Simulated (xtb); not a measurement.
Species: C₅H₈, SMILES `C=C1C[C@@H]1C` (charge 0, multiplicity 1).

Problem. Give a relaxed geometry from xtb with GFN2-xTB.

Solution. This is not unique; one that fits is the end point of this relaxation (other conformers can exist; outside a Z-matrix the atoms follow the SMILES, hydrogens last).
Z-matrix (Å, degrees):
```
C
H 1 1.0854
C 1 1.4660 2 117.24
C 3 1.3074 1 149.08 2 -76.09
H 4 1.0785 3 121.63 1 1.97
H 4 1.0787 5 116.56 3 -179.79
C 3 1.4663 4 148.44 5 178.32
H 7 1.0810 3 119.01 4 74.15
H 7 1.0814 8 113.46 3 146.24
C 1 1.5106 2 113.63 3 -147.48
H 10 1.0877 1 110.38 2 179.34
H 10 1.0888 11 108.37 1 121.01
H 10 1.0892 11 108.67 12 117.61
```
